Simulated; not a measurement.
Born–Oppenheimer molecular dynamics of Cl₂FGeH (5 atoms, charge 0, multiplicity 1). It goes on from the last frame of an earlier run, with new velocities.

All numbers below come from RKS revPBE/def2-SVP.

```json
{"ensemble": "NVE (velocity Verlet)", "time step": "0.5 fs", "steps asked": "100", "starting velocities drawn for": "500 K", "masses": "H 3.016 u", "seed": "240902"}
```

First frame:

```xyz
5
Properties=species:S:1:pos:R:3
Ge 0.021 0.028 -0.023
F 0.029 -0.152 1.724
H 1.534 0.068 -0.454
Cl -1.077 1.704 -0.802
Cl -1.068 -1.681 -0.715
```

Question: What does the run give?

Answer: All steps were run.

```yaml
steps_done: 100
time_covered: 50 fs
mean_temperature_over_the_second_half: 397 K
spread_of_the_potential_energy_over_the_second_half: 9.9 meV per atom
mean_potential_energy_of_the_second_half_above_the_start: 8.0 meV per atom
```

The conserved energy stayed within 0.041 meV per atom of its start (net change -0.001 meV per atom), so the integration is sound. A run of 0.05 ps of so small a system gives no equilibrium averages.

Question: What happens to the structure?

Answer: The same pairs are bonded in the first frame and the last. Pairs count as bonded within 1.25 times the sum of covalent radii (0.12 Å more for H–H). The details hang on the random start.

Question: How do temperature and energy run in time?

Answer: 
```tsv
time (fs)	T (K)	potential energy less start (eV)	conserved less start (meV/atom)
0.0	500	0.000	0.00
4.0	384	0.045	0.03
8.0	338	0.063	0.02
12.0	356	0.056	0.00
16.0	228	0.106	0.02
20.0	143	0.138	0.04
24.0	264	0.092	0.00
28.0	255	0.095	0.02
32.0	222	0.108	0.03
36.0	366	0.052	0.02
40.0	537	-0.015	0.00
44.0	506	-0.002	0.02
48.0	515	-0.006	0.02
```

Run time: 3.3 min on 1 thread of Arm Neoverse V2, with other jobs on the host, peak memory 0.12 GiB.
